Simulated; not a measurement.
Ge I, 32 electrons, occupied as [Ar] 3d10 4s2 4p2.

Calculated with a radial shooting solver on a logarithmic mesh with Libxc functionals: scalar-relativistic Kohn-Sham, PBEsol, spin-polarised, spherical densities, point nucleus; open shells are filled with parallel spins first.

Energy parts (Ry):
part                        energy
total                  -4194.64384
kinetic                 4270.20880
electron-nucleus      -10113.37538
Hartree                 1804.46118
exchange-correlation    -155.93845

Orbitals (lengths in bohr, moments of r in powers of bohr):
orbital  occ.  eigenvalue (Ry)      <r>   <1/r>       <r^4>     <r^2>
1s up       1        -804.9437  0.04703   32.36  0.00002280  0.002976
1s down     1        -804.9395  0.04703   32.36  0.00002280  0.002976
2s up       1        -100.7240   0.2102   7.101    0.004705   0.05211
2s down     1        -100.7226   0.2102   7.101    0.004705   0.05210
2p up       3        -88.04210   0.1838   6.964    0.003448   0.04140
2p down     3        -88.03885   0.1838   6.964    0.003448   0.04140
3s up       1        -12.34228   0.6248   2.282      0.3280    0.4504
3s down     1        -12.33795   0.6247   2.282      0.3273    0.4502
3p up       3         -8.47010   0.6476   2.129      0.4258    0.4940
3p down     3         -8.46480   0.6472   2.130      0.4236    0.4933
3d up       5         -2.14389   0.7392   1.777       1.249    0.7036
3d down     5         -2.13267   0.7344   1.784       1.185    0.6915
4s up       1         -0.89949    2.122  0.6172       45.38     5.200
4s down     1         -0.79034    2.105  0.6260       45.15     5.138
4p up       2         -0.32433    2.839  0.4585       171.5     9.558
4p down     0         -0.21029    2.932  0.4508       215.6     10.37

The highest occupied level is 4p up at -4.413 eV. The density falls to 0.001 e/bohr^3 at r = 4.43 bohr. Spin moment in Bohr magnetons: 2. Summed over all electrons, <r^2> = 40.65 bohr^2, which gives a Langevin (diamagnetic) susceptibility term of -32.2 x 10^-6 cm^3/mol. For comparison, the ionisation energy in NIST's Atomic Spectra Database is 7.899 eV (measured). In exact Kohn-Sham theory the highest level is minus the ionisation energy, but local and semilocal functionals leave it too shallow, through self-interaction and a potential that decays too fast; potentials with the right tail come closer.

Run on one thread of a shared host, so times are rough (Intel(R) Xeon(R) Platinum 8259CL CPU @ 2.50GHz): 0.28 s of CPU time, 0.28 s wall, 15 iterations on 2669 mesh points.
